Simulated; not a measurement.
All-electron atom: Te in [Kr] 4d10 5s2 5p3.75 5d0.25 (fractional occupations, a model configuration).

Calculated with a radial shooting solver on a logarithmic mesh with Libxc functionals: Dirac Kohn-Sham, PBE, spin-unpolarised, spherical densities, finite nucleus; open shells fill j = l - 1/2 first; Fermi nuclear charge, rms radius 4.7423 fm.

Energy parts (eV):
total: -184943.711
kinetic: 195577.701
electron-nucleus: -449186.417
Hartree: 73454.329
exchange-correlation: -4789.324

Orbitals (lengths in bohr, moments of r in powers of bohr; r(90%) holds 90 % of the orbital's charge):
| orbital | occ. | eigenvalue (eV) | <1/r> | r(90%) | <r^2> |
|---|---|---|---|---|---|
| 1s1/2 | 2 | -31606.01 | 55.57 | 0.0500 | 0.001048 |
| 2s1/2 | 2 | -4846.561 | 12.94 | 0.185 | 0.01688 |
| 2p1/2 | 2 | -4541.050 | 12.92 | 0.165 | 0.01250 |
| 2p3/2 | 4 | -4266.566 | 11.96 | 0.173 | 0.01379 |
| 3s1/2 | 2 | -965.7541 | 4.603 | 0.473 | 0.1185 |
| 3p1/2 | 2 | -840.1209 | 4.512 | 0.470 | 0.1133 |
| 3p3/2 | 4 | -788.9624 | 4.275 | 0.486 | 0.1215 |
| 3d3/2 | 4 | -567.3462 | 4.126 | 0.464 | 0.1030 |
| 3d5/2 | 6 | -556.6490 | 4.065 | 0.469 | 0.1054 |
| 4s1/2 | 2 | -165.7608 | 1.835 | 1.10 | 0.6611 |
| 4p1/2 | 2 | -122.5869 | 1.722 | 1.17 | 0.7331 |
| 4p3/2 | 4 | -112.8767 | 1.645 | 1.22 | 0.7864 |
| 4d3/2 | 4 | -44.0265 | 1.381 | 1.48 | 1.095 |
| 4d5/2 | 6 | -42.5599 | 1.361 | 1.50 | 1.123 |
| 5s1/2 | 2 | -16.5681 | 0.6271 | 3.05 | 4.893 |
| 5p1/2 | 2 | -7.8802 | 0.5078 | 3.84 | 7.472 |
| 5p3/2 | 1.75 | -7.0611 | 0.4824 | 4.03 | 8.215 |
| 5d3/2 | 0.25 | -0.2759 | 0.05538 | 30.2 | 499.4 |

The highest occupied level is 5d3/2 at -0.276 eV. The density falls to 0.001 e/bohr^3 at r = 4.51 bohr. The electron density at the nucleus is 2.28e+05 e/bohr^3. Summed over all electrons, <r^2> = 183.1 bohr^2, which gives a Langevin (diamagnetic) susceptibility term of -145 x 10^-6 cm^3/mol.

Empty levels of this run are not shown, since the potential may be unsettled where no density lies.

The calculation behind this took 0.25 s (wall time) on one thread (processor not recorded).
